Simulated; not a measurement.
Ionisation ladder of gold, from Au to Au8+. Each ion is in the ground configuration listed by NIST, and IE = E(next ion) - E(this ion). All-electron calculation, Dirac Kohn-Sham, BLYP, spin-unpolarised, spherical densities, finite nucleus; open shells fill j = l - 1/2 first; Fermi nuclear charge, rms radius 5.4371 fm. Program: a radial shooting solver on a logarithmic mesh with Libxc functionals.

| species | configuration | E (hartree) | IE, Delta-SCF (eV) | -e(HOMO) (eV) | HOMO | IE, NIST (eV) | kind | error (eV) |
|---|---|---|---|---|---|---|---|---|
| Au | [Xe] 4f14 5d10 6s1 | -19044.8226 | 9.477 | 5.787 | 6s1/2 | 9.226 | exp. | +0.251 |
| Au+ | [Xe] 4f14 5d10 | -19044.4743 | 20.453 | 14.651 | 5d5/2 | 20.20 | exp. | +0.250 |
| Au2+ | [Xe] 4f14 5d9 | -19043.7227 | 32.964 | 26.495 | 5d5/2 | 30 | theory | +2.964 |
| Au3+ | [Xe] 4f14 5d8 | -19042.5113 | 46.641 | 39.625 | 5d5/2 | 45 | theory | +1.641 |
| Au4+ | [Xe] 4f14 5d7 | -19040.7972 | 61.303 | 53.820 | 5d5/2 | 60 | theory | +1.303 |
| Au5+ | [Xe] 4f14 5d6 | -19038.5444 | 76.824 | 68.929 | 5d5/2 | 74 | theory | +2.824 |
| Au6+ | [Xe] 4f14 5d5 | -19035.7212 | 93.109 | 84.845 | 5d5/2 | 94 | theory | -0.891 |
| Au7+ | [Xe] 4f14 5d4 | -19032.2995 | 112.69 | 103.93 | 5d3/2 | 112 | theory | +0.7 |
| Au8+ | [Xe] 4f14 5d3 | -19028.1582 | 130.63 | 121.56 | 5d3/2 | 130 | theory | +0.5 |

Reference values: NIST Atomic Spectra Database (exp. = measured, semi-emp. = semi-empirical, theory = theoretical value adopted there). Errors are taken from the NIST values before rounding. The ionisation energy per charge of the ion left behind rises most, in proportion, at Au+ ([Xe] 4f14 5d10), from 9.477 to 10.226 eV. Spin polarisation and multiplet splitting are left out, so open shells lie too high by an amount that depends on their filling.

Beside tabulated values, note that spin-unpolarised runs miss the spin-polarisation part of the exchange energy of open shells.

Timing: 10 timed runs behind this took 0.14 to 2.6 s of wall time each (median 0.15 s), on one thread (processor not recorded).
